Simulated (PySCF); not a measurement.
The PySCF input:
```python
from pyscf import gto, scf, dft

mol = gto.Mole()
mol.atom = '''
    F    -2.59081423   -1.71986734    0.00081775
    S    -0.00398359    0.53886100   -0.00620045
    F     1.18689763   -0.47014141    0.01403339
'''
mol.basis = 'def2-sv(p)'
mol.charge = 1
mol.spin = 1
mol.verbose = 4
mol.build()

mf = dft.UKS(mol)
mf.xc = 'b3lyp'
mf.kernel()
mo_i, mo_e, stable_i, stable_e = mf.stability(internal=True, external=False, return_status=True, nroots=6, tol=1e-6)
print('internally stable:', stable_i, ' externally stable:', stable_e)
if not stable_i:
    umf = mf.copy()
    umf.scf_summary = {}
    umf.kernel(umf.make_rdm1(mo_i, mf.mo_occ))
```

Question: What does the first SCF of this run (before the stability analysis) give for the nuclear repulsion energy, Mulliken (on the basis functions themselves) charges in atom order, number of basis functions, <S^2>, total energy, HOMO energy?

Answer: 
```yaml
nuclear_repulsion_energy: 81.7774 Eh
Mulliken (on the basis functions themselves) charges in atom order: F1 0.00, S2 1.09, F3 -0.09
number_of_basis_functions: 46
"<S^2>": 1.746
total_energy: -16246.0010 eV
HOMO energy: -15.67 eV
```

These values belong to the first SCF solution, which isn't the lowest: the stability analysis finds it internally unstable, and the second SCF converges to a lower state, at -597.0334 Eh against -597.0295 Eh. Both states are strongly spin-contaminated for a doublet (<S^2> of 1.755 in the lower one), with one S-F bond stretched far beyond its usual length.
